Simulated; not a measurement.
Numerical settings for the neptunium ion Np+, [Rn] 5f4 6d1 7s1. Calculated with a radial shooting solver on a logarithmic mesh with Libxc functionals: Dirac Kohn-Sham, BLYP, spin-unpolarised, spherical densities, point nucleus; open shells fill j = l - 1/2 first. The defaults (mesh step 0.008 in ln r, mesh end at 40 bohr or more with all orbitals vanishing there, Anderson mixing 0.5 over 9 steps, residual threshold near 1e-9 with the energy settled to 1e-9 hartree or 1e-11 of itself, here a cap of 93 iterations) give E = -28880.589 hartree and 6d3/2 at -8.037 eV in 15 iterations. Run on one thread of a shared host, so times are rough (Arm Neoverse N1): 0.32 s of CPU time, 0.32 s wall, 15 iterations on 2686 mesh points. Changes against that run (0 stands for a change within the tolerance of the run):

mesh step in ln r 0.012: iterations 15; converged yes; E (mhartree) 0; e(6d3/2) (meV) 0; CPU (s) 0.23
mesh step in ln r 0.003: iterations 15; converged yes; E (mhartree) 0; e(6d3/2) (meV) 0; CPU (s) 0.8
mesh step in ln r 0.03: iterations 15; converged yes; E (mhartree) +0.0252; e(6d3/2) (meV) 0; CPU (s) 0.11
residual threshold 0.001: iterations 10; converged yes; E (mhartree) 0; e(6d3/2) (meV) +0.515; CPU (s) 0.26
residual threshold 1e-13: iterations 21; converged yes; E (mhartree) 0; e(6d3/2) (meV) 0; CPU (s) 0.37
mixing 0.01: iterations 33; converged yes; E (mhartree) 0; e(6d3/2) (meV) 0; CPU (s) 0.59
linear mixing, mixing 0.2: iterations 89; converged yes; E (mhartree) 0; e(6d3/2) (meV) 0; CPU (s) 1.2
linear mixing, mixing 0.8: iterations 93; converged no; E (mhartree) +4.25e+03; e(6d3/2) (meV) -2.99e+04; CPU (s) 2.6
mixing history 3: iterations 17; converged yes; E (mhartree) 0; e(6d3/2) (meV) 0; CPU (s) 0.33
iteration cap 5: iterations 5; converged no; E (mhartree) +8.98; e(6d3/2) (meV) +321; CPU (s) 0.13

No run marked as converged misses the energy by more than 1 mhartree. A mesh that ends early acts as a hard wall.
